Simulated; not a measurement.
Reactions of C2H3ClFNSi (`C[Si](F)(Cl)C#N`).

Program: an electronic-structure code. Geometries: PBE0-D4/def2-TZVP. ΔE: electronic, gas phase. CCSD(T)/CBS is the MP2 limit (def2-TZVPP, def2-QZVPP) plus CCSD(T) − MP2 in def2-TZVPP, frozen cores. This one scheme is used for every species. DFT in def2-TZVPP. For Ga, Se outer-core shells are correlated without core-valence functions, which leaves a few kJ/mol of doubt a bond. Scalar relativity is left out up to krypton. One conformer a species, not always the lowest.

```csv
reaction,CCSD(T)/CBS(def2) (kJ/mol)
`C[Si](F)(Cl)C#N` + `BS[SiH3]` → `B[Si](C)(F)Cl` + `N#CS[SiH3]`,192
`C[Si](F)(Cl)C#N` + `CC[SiH2][SeH]` → `C[Si](F)(Cl)[SeH]` + `CC[SiH2]C#N`,?
`C[Si](F)(Cl)C#N` + `C=C` → `C=C[Si](C)(F)Cl` + `C#N`,24
`C[Si](F)(Cl)C#N` + `C[SiH2]N[SiH3]` → `C[SiH2]N(C)[SiH3]` + `N#C[SiH](F)Cl`,?
`C[Si](F)(Cl)C#N` + `CO[SiH2][SeH]` → `N#C[SiH](F)Cl` + `CO[SiH](C)[SeH]`,3
`C[Si](F)(Cl)C#N` + `CC[SiH3]` → `CC[SiH2]C#N` + `C[SiH](F)Cl`,-13
`C[Si](F)(Cl)C#N` + `FCC1CO1` → `C[Si](F)(F)Cl` + `N#CCC1CO1`,?
`C[Si](F)(Cl)C#N` + `CC1OB1O` → `C[Si](C)(F)C#N` + `OB1OC1Cl`,114
`C[Si](F)(Cl)C#N` + `[OH][Ga]([F])[Cl]` → `C[Si](O)(Cl)C#N` + `[F][Ga]([F])[Cl]`,17
`C[Si](F)(Cl)C#N` + `CC1CC1=N` → `C[Si](C)(Cl)C#N` + `N=C1CC1F`,195
```

Task: Fill in the missing values. (Estimate.)

Result: Computed: `C[Si](F)(Cl)C#N` + `CC[SiH2][SeH]` → `C[Si](F)(Cl)[SeH]` + `CC[SiH2]C#N`: -9.5 kJ/mol; `C[Si](F)(Cl)C#N` + `C[SiH2]N[SiH3]` → `C[SiH2]N(C)[SiH3]` + `N#C[SiH](F)Cl`: +104.9 kJ/mol; `C[Si](F)(Cl)C#N` + `FCC1CO1` → `C[Si](F)(F)Cl` + `N#CCC1CO1`: -196.5 kJ/mol.

Largest T1 diagnostic: 0.014, for `BS[SiH3]`.

Wall-clock times of runs on species here (3 to 16 atoms): PBE0-D4/def2-TZVPP single point (29 runs), 0.3 to 9.5 s each on 2 to 4 threads, plus one NVIDIA H100 GPU for 3 of the runs; PBE0-D4/def2-TZVP vibrational analysis (23 runs), 3.6 s to 5.4 min each on 2 to 4 threads, plus one NVIDIA H100 GPU for 2 of the runs. They ran on various AMD EPYC, Arm Neoverse and Intel Xeon processors (where recorded). Some hosts and some GPUs were shared with other jobs. The program was a development build.
